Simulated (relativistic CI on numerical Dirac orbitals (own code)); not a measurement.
Calculated levels, Sg48+

Calculated at this level of theory: Dirac-Coulomb-Breit CI, KLI orbitals optimised for each configuration, QED by a radiative potential, unscaled Slater integrals (own radial code, finite nucleus).

CI space (outside the closed core [Ar] 3d10): 4s2 4p6 4d10 4f12, 4s2 4p6 4d9 4f13, 4s2 4p6 4d10 4f11 5s, 4s2 4p6 4d8 4f14, 4s2 4p6 4d10 4f10 5s2, 4s2 4p6 4d10 4f11 5p, 4s2 4p5 4d10 4f13, 4s2 4p6 4d10 4f10 5s 5p, 4s2 4p6 4d9 4f12 5s, 4s2 4p6 4d10 4f11 5d, 4s2 4p6 4d9 4f11 5s2, 4s2 4p6 4d10 4f10 5p2, 4s2 4p6 4d10 4f10 5s 5d, 4s2 4p4 4d10 4f14, 4s 4p6 4d10 4f13, 4s2 4p6 4d8 4f13 5s, 4s2 4p6 4d10 4f11 5f, 4s2 4p6 4d9 4f12 5p, 4s2 4p5 4d9 4f14, 4s2 4p6 4d10 4f11 6s, 4s2 4p6 4d10 4f11 5g, 4s2 4p6 4d10 4f11 6p, 4s2 4p6 4d8 4f13 5d, 4s2 4p5 4d10 4f12 5s, 4p6 4d10 4f14, 4s2 4p6 4d10 4f11 6d, 4s 4p6 4d9 4f14, 4s2 4p6 4d10 4f11 7s, 4s2 4p4 4d10 4f13 5s, 4s 4p5 4d10 4f14, 4s 4p6 4d10 4f12 5s, 4s 4p5 4d10 4f13 5s, 4p6 4d10 4f13 5s, 4s 4p6 4d10 4f12 6s, 4p6 4d10 4f13 5p. Levels of other configurations are missing.

The lowest level is 4s2 4p6 4d10 4f12 3H_6, with 93 % of that term; Hund's rules for 4s2 4p6 4d10 4f12 give 3H with J = 6, in agreement.

```tsv
No.	Configuration	Term	J	E (Ry)	%	Landé g	Lifetime (s)
1	4s2 4p6 4d10 4f12	3H	6	0.0000	93	1.147	
2	4s2 4p6 4d10 4f12	3F	4	0.1390	60	1.135	1.46e+04
3	4s2 4p6 4d10 4f12	1D	2	0.6890	53	1.069	5.70e+00
4	4s2 4p6 4d10 4f12	3P	0	1.5805	58		1.66e-01
5	4s2 4p6 4d10 4f12	3H	5	1.9814	100	1.025	3.85e-06
6	4s2 4p6 4d10 4f12	1G	4	2.1616	38	1.031	9.14e-06
7	4s2 4p6 4d10 4f12	3F	3	2.2115	100	1.075	4.88e-06
8	4s2 4p6 4d10 4f12	3P	2	2.6996	57	1.147	6.70e-06
9	4s2 4p6 4d10 4f12	1I	6	2.8200	93	1.003	1.63e-05
10	4s2 4p6 4d10 4f12	3P	1	3.0321	100	1.493	6.73e-06
11	4s2 4p6 4d10 4f12	3H	4	4.1202	70	0.859	2.72e-06
12	4s2 4p6 4d10 4f12	1D	2	4.5942	44	0.925	2.58e-06
13	4s2 4p6 4d10 4f12	1S	0	5.7415	58		1.69e-06
14	4f11(4I°) 5s	5I°	8	27.6593	78	1.212	
15	4f11(4I°) 5s	3I°	7	27.8553	56	1.106	1.03e-07
16	4f11(2G°) 5s	3G°	5	28.0971	46	1.233	9.83e-08
17	4f11(4F°) 5s	3F°	4	28.2070	25	1.046	4.22e-08
18	4f11(2H°) 5s	3H°	6	28.2596	49	1.211	6.50e-08
19	4f11(2P°) 5s	3P°	2	28.3833	40	1.399	2.37e-08
20	4f11(4G°) 5s	3G°	5	28.3860	27	1.058	3.36e-08
21	4f11(2D°) 5s	3D°	1	28.4363	40	0.921	8.69e-09
22	4f11(2D°) 5s	3D°	3	28.8832	61	1.298	5.97e-08
23	4f11(2D°) 5s	3D°	2	28.9537	35	1.013	1.28e-07
24	4f11(2F°) 5s	3F°	4	29.1511	49	1.261	1.01e-07
25	4f11(2F°) 5s	3F°	3	29.2425	27	1.034	2.52e-08
26	4f11(4I°) 5s	5I°	7	29.6579	72	1.151	9.11e-07
27	4f11(4I°) 5s	5I°	6	29.7348	51	1.032	6.41e-07
28	4f11(4F°) 5s	5F°	5	30.0524	38	1.144	2.34e-07
29	4f11(2H°) 5s	3H°	4	30.0655	32	0.992	1.28e-07
30	4f11(4G°) 5s	5G°	6	30.1409	38	1.186	5.40e-07
```

Energies count from the lowest computed level; ° marks odd parity; lifetimes are radiative, by E1, M1, E2, M2 decay to levels of this space only; some are left blank where a channel outside the calculation adds to the decay or the decay crosses a small, uncertain gap. Percentages are summed over parent terms; the parents shown are those of the largest component, closed shells are left out there.

The mean weight of the leading LS term, summed over parents, in these 30 levels is 56 %, and that of the leading jj configuration (from the same eigenvectors) 98 %, so jj coupling describes them better and the LS labels are nominal.

At this charge energies of transitions that change n are usually good to better than 1 %, and those within a shell (Δn = 0) to a few per cent.

LS names give the leading component of a level, which can be under half, so a name can repeat, a term be missing and a line seem to break the LS rules.

Timing: the calculation behind this needed 20 s of wall time on one thread (processor not recorded).
